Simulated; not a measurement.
`BC(=C)[SiH2][SiH3]` + H₂S → `[SiH3][SiH2]S` + `BC=C`  (ligand exchange at the Si–C bond)

Gas-phase electronic energies from the program, PBE0-D4/def2-TZVP geometries. CBS: MP2 limit from def2 TZ/QZ plus the TZ coupled-cluster correction, frozen cores. This one scheme is used for every species. Functionals use def2-TZVPP. B3LYP here is the variant with VWN-RPA as its local correlation; programs differ in this. One conformer a species, not always the lowest.

| level | ΔE (eV) |
| --- | --- |
| PBE-D4 | -0.58 |
| r2SCAN-D4 | -0.60 |
| ωB97X-V | -0.58 |
| r2SCAN | -0.62 |
| B3LYP | -0.64 |
| HF/def2-TZVPP | -0.67 |
| SCS-MP2/def2-TZVPP | -0.56 |
| MP2/def2-QZVPP | -0.58 |

**Question.** What does CCSD(T)/CBS give? (Estimate.)

**Answer.** The calculation gave: -0.58 eV. The listed levels differ from it by 0.00, -0.02, 0.00, -0.04, -0.06, -0.09, 0.02, 0.00 eV.

Largest T1 diagnostic among the species: 0.013.

The D4 term adds +0.07 eV with B3LYP and +0.04 eV with PBE0; it sums over pairs of atoms, weighted by their polarisabilities, and B3LYP, whose exchange is more repulsive, gets the larger term. In def2-TZVPP, CCSD(T) changes the Hartree–Fock value by +0.12 eV (the triples alone add +0.02 eV) and MP2 changes it by +0.11 eV.

CCSD(T)/CBS has its own doubt, a few kJ/mol and more with outer-core shells, so smaller differences from it don't rank the levels.

Wall times of runs on species here (3 to 14 atoms): PBE-D4/def2-TZVPP single point (4 runs), 0.2 to 4.2 s each on 2 to 4 threads; PBE0-D4/def2-TZVP vibrational analysis (3 runs), 2.9 s to 1.8 min each on 2 threads. The processor was Arm Neoverse V1 (where recorded). Some hosts were shared, so the times are rough. The program was a development build.
